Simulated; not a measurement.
Reactions of C₂H₆GeS (`S=C[CH2][GeH3]`).

Gas-phase electronic energies from the program, PBE0-D4/def2-TZVP geometries. CCSD(T)/CBS adds triple-zeta CCSD(T) − MP2 to the extrapolated MP2 energy (def2 sets, frozen cores). This one scheme is used for every species. DFT in def2-TZVPP. B3LYP here is the variant with VWN-RPA as its local correlation; programs differ in this. Elements past krypton have def2 core potentials. For Ge, Se, Te outer-core shells are correlated without core-valence functions, which leaves a few kJ/mol of doubt a bond. Scalar relativity is left out up to krypton. Each species was taken in one conformer, which may not be the lowest.

```json
{"reaction": "`S=C[CH2][GeH3]` + CH₃NH₂ → `CN[CH2][GeH3]` + `C=S`", "MP2/CBS(def2) (eV)": "0.77", "B3LYP-D4 (eV)": "0.72", "ωB97X-V (eV)": "0.67"}
{"reaction": "`S=C[CH2][GeH3]` + CH₃OH → `COCC=S` + GeH₄", "MP2/CBS(def2) (eV)": "0.87", "B3LYP-D4 (eV)": "0.68", "ωB97X-V (eV)": "0.63"}
{"reaction": "`S=C[CH2][GeH3]` + H₂Te → `[GeH3][CH2][TeH]` + `C=S`", "MP2/CBS(def2) (eV)": "0.24", "B3LYP-D4 (eV)": "0.37", "ωB97X-V (eV)": "0.34"}
{"reaction": "`S=C[CH2][GeH3]` + `[NH2][GeH3]` → `[NH2][GeH2][CH]=S` + `[CH3][GeH3]`", "MP2/CBS(def2) (eV)": "-0.05", "B3LYP-D4 (eV)": "0.00", "ωB97X-V (eV)": "-0.02"}
{"reaction": "`S=C[CH2][GeH3]` + `C[SiH2]C[SiH2]O` → `O[SiH2][CH2][GeH3]` + `C[SiH2]CC=S`", "MP2/CBS(def2) (eV)": "0.04", "B3LYP-D4 (eV)": "0.03", "ωB97X-V (eV)": "0.03"}
{"reaction": "`S=C[CH2][GeH3]` + `C[SiH2]O` → `O[SiH2][CH2][GeH3]` + `CC=S`", "MP2/CBS(def2) (eV)": "0.05", "B3LYP-D4 (eV)": "0.05", "ωB97X-V (eV)": "0.01"}
{"reaction": "`S=C[CH2][GeH3]` + `N[SiH](O)Cl` → `N[SiH](Cl)[GeH3]` + `OCC=S`", "MP2/CBS(def2) (eV)": "1.95", "B3LYP-D4 (eV)": "1.68", "ωB97X-V (eV)": "1.68"}
{"reaction": "`S=C[CH2][GeH3]` + CH₄ → `CCC=S` + GeH₄", "MP2/CBS(def2) (eV)": "0.51", "B3LYP-D4 (eV)": "0.45", "ωB97X-V (eV)": "0.38"}
{"reaction": "`S=C[CH2][GeH3]` + dimethyl selenide → `C[Se]CC=S` + `[CH3][GeH3]`", "MP2/CBS(def2) (eV)": "-0.12", "B3LYP-D4 (eV)": "-0.10", "ωB97X-V (eV)": "-0.06"}
{"reaction": "`S=C[CH2][GeH3]` + `O[SiH](O)F` → `O[SiH](F)[O][GeH3]` + `CC=S`", "MP2/CBS(def2) (eV)": "-0.41", "B3LYP-D4 (eV)": "-0.50", "ωB97X-V (eV)": "-0.53"}
```

Give the CCSD(T)/CBS values in the same order. (An estimate is asked.)

The calculation gave: 0.69, 0.76, 0.23, -0.07, 0.03, 0.02, 1.81, 0.44, -0.09, -0.45 eV.

Largest T1 diagnostic: 0.016, for `C=S`.

Wall-clock times of runs on species here (3 to 15 atoms): PBE0-D4/def2-TZVPP single point (26 runs), 0.25 to 6.5 s each on 2 to 4 threads, plus one NVIDIA H100 GPU for one of the runs; wB97X-V/def2-TZVPP single point (26 runs), 0.75 to 16 s each on 2 to 4 threads, plus one NVIDIA H100 GPU for one of the runs; PBE0-D4/def2-TZVP relaxation (26 runs), 0.85 to 78 s each on 2 to 4 threads, plus one NVIDIA H100 GPU for one of the runs; PBE0-D4/def2-TZVP vibrational analysis (20 runs), 1.5 s to 4.9 min each on 2 to 4 threads. They ran on various AMD EPYC, Arm Neoverse and Intel Xeon processors (where recorded). Some hosts and some GPUs were shared, and the program was a development build.
